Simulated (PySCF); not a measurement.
Intended: C₄H₇O₂S (SMILES O=S1(=O)C[CH]CC1), doublet, at a GFN2-xTB geometry, CCSD/STO-3G in PySCF.

The PySCF input:
```python
from pyscf import gto, scf, cc

mol = gto.M(
    atom='''
O     0.09106278    1.53420311    1.18974835
S     0.04424297    0.73744679   -0.00744862
O     0.03681543    1.43053766   -1.26709538
C     1.39421370   -0.60325342    0.01719807
C     0.61181611   -1.75290481   -0.34661967
C    -0.71442178   -1.78078576    0.33326260
C    -1.38230980   -0.43297459    0.05270848
H     2.20044727   -0.33651329   -0.65446566
H     1.70599607   -0.55975030    1.05918859
H     0.73022638   -2.22274474   -1.30728258
H    -0.57625530   -1.88028537    1.41446605
H    -1.33270105   -2.60722985   -0.01591740
H    -1.85174291   -0.39270374   -0.92486987
''',
    basis='sto-3g',
    spin=1,
    verbose=4,
)

mf = scf.UHF(mol)
mf.kernel()

mycc = cc.CCSD(mf)
mycc.kernel()
print('E(CCSD) = %.10f' % mycc.e_tot)
```

Output, abridged:

```
Traceback (most recent call last):
  File "input.py", line 3, in <module>
  File "site-packages/pyscf/gto/mole.py", line 119, in M
  File "site-packages/pyscf/gto/mole.py", line 2604, in build
  File "site-packages/pyscf/gto/mole.py", line 2392, in nelec
RuntimeError: Electron number 62 and spin 1 are not consistent
Note mol.spin = 2S = Nalpha - Nbeta, not 2S+1
```

### Question
Diagnose this run.

### Answer
The line of atom 14 (H) was lost. The program stops before any SCF cycle: `RuntimeError: Electron number 62 and spin 1 are not consistent`. Mend: put the missing hydrogen line back.
```diff
+H    -2.06267276   -0.09833611    0.82753832
 ''',
```
The mended run converges to -694.53934 Eh.
